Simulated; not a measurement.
A set of 12 reactions (ligand exchange), with CCSD(T)/CBS values in kJ/mol:

```json
{"reaction": "`F[SiH]([SiH3])O[SiH3]` + `[OH][Sc]([F])[Cl]` → `[F][Sc]([Cl])[O][SiH3]` + `F[SiH2]O[SiH3]`", "ΔE": "-121.9"}
{"reaction": "`F[SiH](Cl)[NH][GeH3]` + CH₃SH → `CS[SiH](F)Cl` + `[NH2][GeH3]`", "ΔE": "23.0"}
{"reaction": "`CSC([SiH3])S` + `C[SiH](N)[AlH2]` → `C[SiH]([AlH2])N[SiH3]` + `CSCS`", "ΔE": "-83.5"}
{"reaction": "`[F][Ge]([F])([SiH3])[Cl]` + `CC(=N)O` → `C/C(O)=N\\[SiH3]` + `[F][GeH]([F])[Cl]`", "ΔE": "-17.8"}
{"reaction": "`[SiH3]C#CS[SiH3]` + `OCF` → `FCO[SiH3]` + `[SiH3]C#CS`", "ΔE": "-19.6"}
{"reaction": "`C[CH2][AlH][AlH][SiH3]` + HBr → `C[CH2][AlH][Br]` + `[AlH2][SiH3]`", "ΔE": "-168.3"}
{"reaction": "`[SiH3][S][GaH][SiH3]` + `CO[SiH2]S` → `CO[SiH2]S[SiH3]` + `[SiH3][GaH][SH]`", "ΔE": "-8.6"}
{"reaction": "`[SiH3]O[SiH2][SiH3]` + `[CH2]1[NH][AlH]1` → `[SiH3][SiH2][N]1[CH2][AlH]1` + `O[SiH3]`", "ΔE": "29.1"}
{"reaction": "`CCB(S)O[SiH3]` + `BNC=C` → `BN([SiH3])C=C` + `CCB(O)S`", "ΔE": "53.4"}
{"reaction": "`OCBF` + `O[SiH2]S` → `O[SiH2]SBF` + CH₃OH", "ΔE": "-71.3"}
{"reaction": "`Cl[SiH2][ZnH]` + NH₃ → `[NH2][ZnH]` + `[SiH3]Cl`", "ΔE": "-2.9"}
{"reaction": "`CC(C)[SiH](F)F` + `C=C[SiH2]S` → `C=C[SiH2]S[SiH](F)F` + `CCC`", "ΔE": "-72.0"}
```

Gas-phase electronic energies from the program, PBE0-D4/def2-TZVP geometries. CBS: MP2 limit from def2 TZ/QZ plus the TZ coupled-cluster correction, frozen cores. This one scheme is used for every species. DFT in def2-TZVPP. B3LYP here is the variant with VWN-RPA as its local correlation; programs differ in this. For Br, Ga, Ge, Sc outer-core shells are correlated without core-valence functions, which leaves a few kJ/mol of doubt a bond. Scalar relativity is left out up to krypton. Each species was taken in one conformer, which may not be the lowest. Close contacts that the SMILES don't draw, and that count in the energies: H···Al 2.00 Å in `C[SiH]([AlH2])N[SiH3]`.

(1) Give the mean, mean absolute and largest difference (level minus CCSD(T)/CBS, kJ/mol) for: r2SCAN-D4, PBE0-D4, B3LYP-D4, ωB97X-V, r2SCAN, PBE0, B3LYP, HF/def2-TZVPP, CCSD/def2-TZVPP, CCSD(T)/def2-TZVPP, HF/def2-QZVPP, MP2/def2-QZVPP, SCS-MP2/def2-QZVPP, HF/CBS(def2). (An estimate is asked.)

The largest T1 diagnostic in the set is 0.016, for `[NH2][ZnH]` (customary mark 0.02).

CCSD(T)/CBS is a level of theory with its own doubt, and the functionals carry their triple-zeta basis error, so these figures describe this set and don't rank the functionals.

Answers

(1) The program gave:
| level | mean | mean absolute | largest |
| --- | --- | --- | --- |
| r2SCAN-D4 | 0.2 | 3.7 | 10.7 |
| PBE0-D4 | 3.9 | 7.2 | 22.7 |
| B3LYP-D4 | 1.5 | 3.0 | 7.6 |
| ωB97X-V | 0.9 | 2.2 | 8.9 |
| r2SCAN | 0.2 | 3.2 | 9.8 |
| PBE0 | 4.3 | 6.2 | 19.6 |
| B3LYP | 2.4 | 3.4 | 10.8 |
| HF/def2-TZVPP | -2.0 | 11.4 | -26.8 |
| CCSD/def2-TZVPP | 0.5 | 2.9 | 6.9 |
| CCSD(T)/def2-TZVPP | 0.3 | 2.0 | 5.6 |
| HF/def2-QZVPP | -2.4 | 12.2 | -30.0 |
| MP2/def2-QZVPP | -4.3 | 4.9 | -12.0 |
| SCS-MP2/def2-QZVPP | -3.6 | 4.7 | -13.5 |
| HF/CBS(def2) | -2.5 | 12.4 | -30.4 |

Wall-clock times of runs on species here (2 to 15 atoms): PBE0-D4/def2-TZVPP single point (48 runs), 0.35 to 13 s each on 2 to 4 threads, plus one NVIDIA H100 GPU for 5 of the runs; r2SCAN-D4/def2-TZVPP single point (48 runs), 0.65 to 12 s each on 2 to 4 threads, plus one NVIDIA H100 GPU for 5 of the runs; wB97X-V/def2-TZVPP single point (48 runs), 0.9 to 14 s each on 2 to 4 threads, plus one NVIDIA H100 GPU for 5 of the runs; MP2/def2-QZVPP single point (38 runs), 3.9 to 44 s each on 2 to 4 threads, plus one NVIDIA H100 GPU for 6 of the runs; PBE0-D4/def2-TZVP relaxation (48 runs), 2.4 s to 3.1 min each on 2 to 4 threads, plus one NVIDIA H100 GPU for 7 of the runs; PBE0-D4/def2-TZVP vibrational analysis (36 runs), 3.5 s to 3.7 min each on 2 to 4 threads, plus one NVIDIA H100 GPU for 4 of the runs. They ran on various AMD EPYC, Arm Neoverse and Intel Xeon processors (where recorded). Some hosts and some GPUs were shared with other jobs. The program was a development build.
